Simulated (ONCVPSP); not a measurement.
**PBE ONCV dataset for lutetium, scalar-relativistic all-electron reference.**

- Element: lutetium (Lu)
- Generator: ONCVPSP 4.0.1
- Type: optimised norm-conserving Vanderbilt (ONCV)
- Functional: PBE
- Relativity: scalar-relativistic
- Frozen core: [Kr] 4d10
- Valence charge: 25
- Reference configuration: 4f14 5s2 5p6 5d1 6s2
- Partial waves: 5s+6s: rc 1.95 bohr, ncon 5, nbas 8, qcut 4.8 1/bohr, 2 projectors; 5p: rc 1.35 bohr, ncon 4, nbas 6, qcut 6.9 1/bohr, 2 projectors, debl 2.5 Ha; 5d: rc 3.10 bohr, ncon 4, nbas 8, qcut 5.4 1/bohr, 2 projectors, debl 1.6 Ha; 4f: rc 1.15 bohr, ncon 4, nbas 9, qcut 15.7 1/bohr, 2 projectors, debl 2.6 Ha
- Local potential: polynomial inside 1.10 bohr (lpopt 4, dvloc0 2 Ha)
- Core correction: Teter function, fcfact 3.75, rcfact 1.4

All-electron outer shells of the reference configuration (PBE, scalar-relativistic, ld1.x):

```json
{"shell": "4d", "level (eV)": "-191.92", "outermost node (bohr)": "0.23", "outermost maximum (bohr)": "0.48"}
{"shell": "5s", "level (eV)": "-61.06", "outermost node (bohr)": "0.57", "outermost maximum (bohr)": "1.04"}
{"shell": "5p", "level (eV)": "-31.66", "outermost node (bohr)": "0.61", "outermost maximum (bohr)": "1.19"}
{"shell": "4f", "level (eV)": "-9.62", "outermost node (bohr)": "–", "outermost maximum (bohr)": "0.47"}
{"shell": "6s", "level (eV)": "-4.66", "outermost node (bohr)": "1.41", "outermost maximum (bohr)": "3.08"}
{"shell": "5d", "level (eV)": "-1.75", "outermost node (bohr)": "0.68", "outermost maximum (bohr)": "1.84"}
```

(1) Is a potential produced?

Results:

(1) No. ONCVPSP 4.0.1 stopped with "test_data: must have ncon+3 <= nbas <= ncon+5, l= 1": the input breaks a rule of the program on the basis size: nbas must lie between ncon + 3 and ncon + 5.

The ONCVPSP run behind this lasted 0.01 s of wall time on one thread (processor not recorded).
